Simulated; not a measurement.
Reactions of `C=NB(O)F`.

Calculated with an electronic-structure code (gas phase, PBE0-D4/def2-TZVP geometries, no zero-point term in ΔE). CBS: MP2 limit from def2 TZ/QZ plus the TZ coupled-cluster correction, frozen cores. This one scheme is used for every species. DFT in def2-TZVPP. For Br, Ge outer-core shells are correlated without core-valence functions, which leaves a few kJ/mol of doubt a bond. Scalar relativity is left out up to krypton. Each species was taken in one conformer, which may not be the lowest.

```json
{"reaction": "`C=NB(O)F` + H₂ → `C=NBF` + H₂O", "ωB97M-V (kJ/mol)": "99", "HF/CBS(def2) (kJ/mol)": "98"}
{"reaction": "`C=NB(O)F` + HCl → `C=NB(F)Cl` + H₂O", "ωB97M-V (kJ/mol)": "40", "HF/CBS(def2) (kJ/mol)": "54"}
{"reaction": "`C=NB(O)F` + NH₃ → `C=NB(N)O` + H–F", "ωB97M-V (kJ/mol)": "51", "HF/CBS(def2) (kJ/mol)": "63"}
{"reaction": "`C=NB(O)F` → `FC1NBO1`", "ωB97M-V (kJ/mol)": "184", "HF/CBS(def2) (kJ/mol)": "211"}
{"reaction": "`C=NB(O)F` → `OC1(F)BN1`", "ωB97M-V (kJ/mol)": "375", "HF/CBS(def2) (kJ/mol)": "425"}
{"reaction": "`C=NB(O)F` + `C=CCBr` → `C=NBF` + `O/C=C\\CBr`", "ωB97M-V (kJ/mol)": "176", "HF/CBS(def2) (kJ/mol)": "194"}
{"reaction": "`C=NB(O)F` + HBr → `C=NB(F)Br` + H₂O", "ωB97M-V (kJ/mol)": "51", "HF/CBS(def2) (kJ/mol)": "67"}
{"reaction": "`C=NB(O)F` + `F[SiH](F)[NH][GeH3]` → `OB(F)[NH][GeH3]` + `C=N[SiH](F)F`", "ωB97M-V (kJ/mol)": "-20", "HF/CBS(def2) (kJ/mol)": "-24"}
{"reaction": "`C=NB(O)F` + `BC([SiH3])B[SiH3]` → `BB(O)N=C` + `FC([SiH3])B[SiH3]`", "ωB97M-V (kJ/mol)": "312", "HF/CBS(def2) (kJ/mol)": "316"}
{"reaction": "`C=NB(O)F` + `F[CH2][GeH]1[CH2][O]1` → `OB(F)CF` + `C=[N][GeH]1[CH2][O]1`", "ωB97M-V (kJ/mol)": "18", "HF/CBS(def2) (kJ/mol)": "19"}
```

Question: Give the CCSD(T)/CBS values in the same order. (An estimate is asked.)

Answer: The calculation gave: 96, 38, 46, 194, 390, 183, 45, -20, 317, 17 kJ/mol.

Largest T1 diagnostic: 0.015, for `C=[N][GeH]1[CH2][O]1`.

Wall times of runs on species here (2 to 15 atoms): PBE0-D4/def2-TZVPP single point (24 runs), 0.05 to 4.3 s each; B97M-V/def2-TZVPP single point (18 runs), 0.15 to 12 s each; wB97M-V/def2-TZVPP single point (24 runs), 0.15 to 16 s each; PBE0-D4/def2-TZVP relaxation (24 runs), 0.15 s to 2.5 min each; PBE0-D4/def2-TZVP vibrational analysis (18 runs), 0.15 s to 2.3 min each; CCSD(T)/def2-TZVPP single point (24 runs), 0.1 s to 15 min each. They ran on 2 to 4 threads of various AMD EPYC, Arm Neoverse and Intel Xeon processors (where recorded). Some hosts were shared, and the program was a development build.
